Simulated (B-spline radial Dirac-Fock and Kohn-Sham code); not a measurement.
Radiative decay of the L1 hole in At⁵⁺

System: the At⁵⁺ ion, [Xe] 4f14 5d10 6s2, inside a Watson sphere of charge -5 and radius 3 Å (a model of the Madelung potential; inside it an electron's potential energy is raised by 24.0 eV).

Calculated with an atomic code on a B-spline grid, using independent-particle radiative and Coulomb Auger rates from relativistic LDA hole-state orbitals, with Dirac-Fock energies.

```
 line  multipole  energy (eV)  width (meV)  share (%)
L1-L2         E1        710.8        0.248     0.0152
L1-L3         E1       3280.8         60.2       3.69
  Lβ4         E1      13487.0          556       34.1
  Lβ3         E1      14072.1          574       35.2
L1-M4         E2      14584.8         21.8       1.34
L1-M5         E2      14705.8         32.6       2.00
  Lγ2         E1      16582.9          145       8.88
  Lγ3         E1      16730.2          165       10.1
L1-N4         E2      16957.1         3.37      0.206
L1-N5         E2      16984.6         5.36      0.329
L1-O2         E1      17342.5         31.3       1.92
  Lγ4         E1      17372.3         35.7       2.19
L1-O4         E2      17449.5        0.499     0.0306
L1-O5         E2      17453.5        0.798     0.0489
```

The listed lines hold 100.0 % of the radiative rate. The radiative width is 1.63 eV in the length form and 1.64 eV in the velocity form; the two differ because the transition energies are not eigenvalue differences of the potential that gave the orbitals.
